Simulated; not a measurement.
Gas-phase electronic energies from the program, PBE0-D4/def2-TZVP geometries. CCSD(T)/CBS is the MP2 limit (def2-TZVPP, def2-QZVPP) plus CCSD(T) − MP2 in def2-TZVPP, frozen cores. This one scheme is used for every species. DFT in def2-TZVPP. One conformer a species, not always the lowest.

Reaction (formal exchange of groups at the Si–O bond): `CO[SiH2]BO` + `BC` → `BC[SiH2]BO` + CH₃OH

`CO[SiH2]BO`:

```xyz
12

C     0.482    0.390   -1.919
O    -0.153    0.092   -0.698
Si    0.645   -0.025    0.756
B    -0.915   -0.465    1.972
O    -2.113   -0.548    1.360
H    -0.271    0.398   -2.710
H     1.239   -0.362   -2.167
H     0.964    1.373   -1.886
H     1.707   -1.075    0.671
H     1.350    1.258    1.056
H    -0.895   -0.656    3.155
H    -2.040   -0.380    0.410
```

`BC`:

```xyz
7

B     0.512   -0.482   -0.528
C    -0.437    0.381    0.340
H     0.355   -1.666   -0.621
H     1.462    0.006   -1.073
H    -1.443   -0.021    0.469
H     0.031    0.344    1.341
H    -0.479    1.438    0.073
```

`BC[SiH2]BO`:

Z-matrix (Å, degrees):
```
Si
C 1 1.915
B 1 2.533 2 37.0
B 1 2.025 2 112.6 3 128.0
H 1 1.489 2 110.0 3 -105.6
H 1 1.501 2 108.7 3 9.4
H 2 1.090 1 106.3 3 120.0
H 2 1.091 1 106.8 3 -120.3
H 3 1.199 1 109.3 2 114.2
H 3 1.199 1 106.5 2 -116.4
O 4 1.350 1 117.9 2 -8.8
H 4 1.205 1 122.5 2 172.0
H 11 0.962 4 114.0 1 -178.7
```

CH₃OH:

Z-matrix (Å, degrees):
```
C
O 1 1.409
H 1 1.097 2 112.4
H 1 1.090 2 107.0 3 -118.5
H 1 1.097 2 112.4 3 123.0
H 2 0.959 1 108.5 3 -61.6
```

| level | ΔE (kcal/mol) | difference from CCSD(T)/CBS |
| --- | --- | --- |
| PBE-D4 | 15.5 | -3.3 |
| r2SCAN-D4 | 18.3 | -0.5 |
| ωB97X-V | 19.7 | 0.9 |
| PBE | 15.8 | -3.0 |
| PBE0 | 16.7 | -2.1 |
| MP2/def2-TZVPP | 19.1 | 0.3 |
| CCSD/def2-TZVPP | 19.8 | 1.0 |
| MP2/def2-QZVPP | 19.1 | 0.3 |
| SCS-MP2/def2-QZVPP | 20.6 | 1.8 |
| MP2/CBS(def2) | 18.9 | 0.1 |
| CCSD(T)/CBS | 18.8 | 0 |

Largest T1 diagnostic among the species: 0.014.

In def2-TZVPP, CCSD(T) changes the Hartree–Fock value by −6.2 kcal/mol (the triples alone add −0.9 kcal/mol) and MP2 changes it by −6.0 kcal/mol. From PBE to PBE0 (25 % exact exchange), in def2-TZVPP and without D4, ΔE moves by +0.9 kcal/mol.

CCSD(T)/CBS has its own doubt, a few kJ/mol and more with outer-core shells, so smaller differences from it don't rank the levels.

Wall times of runs on species here (6 to 13 atoms): PBE-D4/def2-TZVPP single point (4 runs), 1.4 to 2.7 s each on 2 to 4 threads; r2SCAN-D4/def2-TZVPP single point (4 runs), 1.9 to 5.5 s each on 2 to 4 threads; wB97X-V/def2-TZVPP single point (4 runs), 3.7 to 8.5 s each on 2 to 4 threads; MP2/def2-QZVPP single point (2 runs), 24 to 27 s each on 4 threads; PBE0-D4/def2-TZVP vibrational analysis (2 runs), 29 to 38 s each on 2 threads; CCSD(T)/def2-TZVPP single point (4 runs), 6.5 s to 3.2 min each on 2 to 4 threads. They ran on Arm Neoverse V1 or Arm Neoverse V2 (where recorded). Some hosts were shared, so the times are rough. The program was a development build.
